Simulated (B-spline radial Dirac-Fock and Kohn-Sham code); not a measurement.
**Energy-loss ionisation edge M5 (3d5/2) of U**

System: atomic uranium, configuration [Rn] 5f3 6d1 7s2. Method: the first Born approximation with generalised oscillator strengths from a Dirac-Hartree-Slater potential (longitudinal and transverse terms; continuum final states only, so no white lines or fine structure). Computed with a radial atomic solver. The edge is taken at 3552.0 eV (tabulated value).

Input file task.json (cfg lists n, l and occupation; rrms is the nuclear radius in fm):

```json
{"items": [{
  "Z": 92,
  "q": 0,
  "cfg": [[1, 0, 2], [2, 0, 2], [2, 1, 6], [3, 0, 2], [3, 1, 6], [3, 2, 10], [4, 0, 2], [4, 1, 6], [4, 2, 10], [4, 3, 14], [5, 0, 2], [5, 1, 6], [5, 2, 10], [5, 3, 3], [6, 0, 2], [6, 1, 6], [6, 2, 1], [7, 0, 2]],
  "A": 238,
  "rrms": 5.8571,
  "do": "eels",
  "beams": [[60, 5], [60, 10], [60, 100], [80, 10], [80, 20], [80, 100], [100, 5], [100, 10], [100, 100], [120, 20], [200, 20], [200, 100], [300, 5], [300, 20]],
  "edges": {"M5": 3552.0}
}]}
```

Command: `python xray2_run.py task.json out`

Generalised oscillator strength df/dE of the whole subshell in 10⁻³ per eV, against momentum transfer:

| q (1/a₀) | 50 eV above | 125 eV above | 200 eV above | 300 eV above |
| --- | --- | --- | --- | --- |
| 0.0400 | 2.67 | 2.45 | 2.31 | 2.15 |
| 0.0695 | 2.67 | 2.45 | 2.31 | 2.15 |
| 0.121 | 2.66 | 2.45 | 2.31 | 2.15 |
| 0.210 | 2.66 | 2.45 | 2.31 | 2.15 |
| 0.365 | 2.66 | 2.45 | 2.31 | 2.15 |
| 0.634 | 2.66 | 2.44 | 2.30 | 2.15 |
| 1.10 | 2.64 | 2.43 | 2.30 | 2.14 |
| 1.91 | 2.60 | 2.40 | 2.27 | 2.13 |
| 3.33 | 2.48 | 2.30 | 2.20 | 2.07 |
| 5.78 | 2.12 | 2.01 | 1.95 | 1.88 |
| 10.0 | 1.30 | 1.27 | 1.27 | 1.27 |
| 17.5 | 0.345 | 0.348 | 0.356 | 0.367 |
| 30.3 | 0.0410 | 0.0414 | 0.0424 | 0.0437 |

As q goes to zero the values tend to the optical oscillator strength. At 300 eV above the edge the largest value on this grid is at q = 0.0400 per a₀; a free electron at rest would take up the loss of 3852 eV at q = 16.8 per a₀, where the Bethe ridge forms once the loss is well above the edge energy.
